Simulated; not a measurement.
PBE against PBE0 for CH8Si3 (SMILES C1[SiH2][SiH2][SiH2]1), multiplicity 1. Each level is taken at its own relaxed geometries (where no basis is named, def2-TZVP; DFT functionals carry a dispersion term only where D3 is named).

The structure compared is the lowest at PBE0 among those that both levels reach and that pass the checks made (modes over 15 cm⁻¹, clear bonding, no singlet with degenerate open orbitals and, where defined, T1 under 0.022 for singlets or 0.03 for open shells and <S²> within 0.1 of the pure value). Its geometry at PBE0:

```xyz
12

C      0.8887     0.5799     0.8381
Si     0.7912    -1.1976     0.1782
Si    -0.8106    -0.4938    -1.3924
Si    -0.8495     1.1293     0.3080
H      1.6240     1.1318     0.2421
H      1.1433     0.7004     1.8920
H      2.0865    -1.7996    -0.2445
H      0.1673    -2.0910     1.1941
H     -0.1900     0.0137    -2.6483
H     -2.0037    -1.3164    -1.7206
H     -1.0010     2.5788     0.0002
H     -1.8464     0.7644     1.3533
```
Charge 0, spin multiplicity 1.

| quantity | PBE | PBE0 | PBE − PBE0 |
|---|---|---|---|
| planar-ring C2v saddle (ring-puckering mode) above the puckered Cs minimum (kcal/mol) | 1.0 | 1.1 | -0.1 |
| mean C–H bond (Å) | 1.100 | 1.093 | +0.007 |
| mean C–Si bond (Å) | 1.911 | 1.898 | +0.013 |
| mean Si–H bond (Å) | 1.499 | 1.489 | +0.010 |
| mean Si–Si bond (Å) | 2.361 | 2.351 | +0.010 |
| highest mode (cm⁻¹) | 3056 | 3139 | -83 |
| harmonic zero-point energy (kcal/mol) | 47.09 | 48.62 | -1.54 |

Energy differences are electronic, without zero-point terms. The ab initio and DFT runs are restricted. Only some starts were tried; other isomers or loose complexes may lie lower. Modes are matched by rank, not by symmetry. 

PBE0 is itself an approximate functional, so these are differences between two approximations. Differences are taken before rounding.
Bonds are judged by distance (1.2 times the sum of covalent radii, 1.32 for bridging hydrogen, 1.5 where pieces are held stiffly; atoms across a flat four-ring of two O, N, S or halogen bridges, and doubly bridged s-block atoms, are not joined).
